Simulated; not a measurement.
A set of 12 reactions (group exchange), with CCSD(T)/CBS values in kJ/mol:

```csv
reaction,ΔE
`[SiH3][GeH]([Cl])[BH]Cl` + `CC(C)(O)F` → `CC(O)(F)BCl` + `[CH3][GeH]([SiH3])[Cl]`,1.7
`C[NH][AlH][Cl]` + `C[O][SnH2][SeH]` → `C[O][SnH]([CH3])[SeH]` + `[NH2][AlH][Cl]`,-85.0
`[CH3][AlH][CH2]S` + `[OH][SnH2][F]` → `[CH3][AlH][SnH2][OH]` + `FCS`,125.4
`C[BH][AlH2]` + `C#C` → `C#[C][AlH2]` + `BC`,-98.6
`[SiH3][GeH]([Cl])[BH]Cl` + `CBr` → `ClBBr` + `[CH3][GeH]([SiH3])[Cl]`,-136.8
`[AlH2][SiH]([SiH3])[SiH3]` + `NC1C=C1` → `N[SiH]([AlH2])[SiH3]` + `[SiH3]C1C=C1`,-47.9
`[CH3][SnH2][SiH2]N` + `[CH3][InH][Cl]` → `[CH3][SnH2][SiH2][InH][Cl]` + CH₃NH₂,52.7
`[GaH2][B]1B[SiH2]1` + `C1[CH2][GeH2][CH2]1` → `[GaH2][CH]1C[CH2][GeH2]1` + `B1B[SiH2]1`,35.8
`CBNBN` + `COC=O` → `CBOC=O` + `CNBN`,10.2
`[CH3][SnH2][SiH2]N` + CH₄ → `C[SiH2][SnH2][CH3]` + NH₃,41.5
`N[SiH](F)Br` + `F[SiH3]` → `F[SiH2][SiH](F)Br` + NH₃,89.8
`O=CB(F)[SiH3]` + `[AlH2][S][SiH3]` → `[SiH3][AlH][S][SiH3]` + `O=CBF`,-31.9
```

Isolated molecules relaxed with PBE0-D4/def2-TZVP; ΔE leaves out vibrations. CCSD(T)/CBS is the MP2 limit (def2-TZVPP, def2-QZVPP) plus CCSD(T) − MP2 in def2-TZVPP, frozen cores. This one scheme is used for every species. DFT in def2-TZVPP. B3LYP here is the variant with VWN-RPA as its local correlation; programs differ in this. def2 core potentials past Kr. For Br, Ga, Ge, In, Se, Sn outer-core shells are correlated without core-valence functions, which leaves a few kJ/mol of doubt a bond. Scalar relativity is left out up to krypton. Each species was taken in one conformer, which may not be the lowest. Close contacts that the SMILES don't draw, and that count in the energies: S···Al 2.50 Å in `[CH3][AlH][CH2]S`.

Task: Give the mean, mean absolute and largest difference (level minus CCSD(T)/CBS, kJ/mol) for: PBE-D4, r2SCAN-D4, B3LYP-D4, ωB97X-V, ωB97M-V, PBE, r2SCAN, PBE0, B3LYP, MP2/def2-TZVPP, CCSD(T)/def2-TZVPP, MP2/def2-QZVPP, SCS-MP2/def2-QZVPP, CCSD/CBS(def2). (An estimate is asked.)

Result: The calculation gave: 
```
             level  mean  mean absolute  largest
            PBE-D4   0.4            9.3    -21.7
         r2SCAN-D4   1.9            3.2      9.4
          B3LYP-D4   0.3            4.2    -11.3
           ωB97X-V   1.5            3.6     11.4
           ωB97M-V   0.9            2.8      7.8
               PBE   1.0            8.7    -19.8
            r2SCAN   2.1            3.3      9.1
              PBE0   0.8            7.0     15.5
             B3LYP   1.1            5.2    -15.5
    MP2/def2-TZVPP  -0.5            5.0    -10.5
CCSD(T)/def2-TZVPP   0.4            2.1      5.1
    MP2/def2-QZVPP  -0.6            5.3     10.3
SCS-MP2/def2-QZVPP   0.2            4.8     -9.6
    CCSD/CBS(def2)  -0.1            1.4     -3.9
```

The largest T1 diagnostic in the set is 0.015, for `O=CB(F)[SiH3]` (customary mark 0.02).

CCSD(T)/CBS is a level of theory with its own doubt, and the functionals carry their triple-zeta basis error, so these figures describe this set and don't rank the functionals.

Wall times of runs on species here (4 to 14 atoms): PBE-D4/def2-TZVPP single point (44 runs), 0.3 to 5.5 s each on 2 to 4 threads, plus one NVIDIA H100 GPU for 5 of the runs; B3LYP-D4/def2-TZVPP single point (44 runs), 0.4 to 13 s each on 2 to 4 threads, plus one NVIDIA H100 GPU for 5 of the runs; B97M-V/def2-TZVPP single point (35 runs), 0.85 to 22 s each on 2 to 4 threads, plus one NVIDIA H100 GPU for 2 of the runs; CCSD(T)/def2-QZVPP single point (6 runs), 4.8 to 13 s each on 2 threads, plus one NVIDIA H100 GPU for 2 of the runs; CCSD(T)/def2-TZVPP single point (44 runs), 0.55 s to 8 min each on 2 to 4 threads, plus one NVIDIA H100 GPU for 8 of the runs; PBE0-D4/def2-TZVP vibrational analysis (35 runs), 1.7 s to 7.6 min each on 2 to 4 threads, plus one NVIDIA H100 GPU for 2 of the runs. They ran on various AMD EPYC, Arm Neoverse and Intel Xeon processors (where recorded). Some hosts and some GPUs were shared with other jobs. The program was a development build.
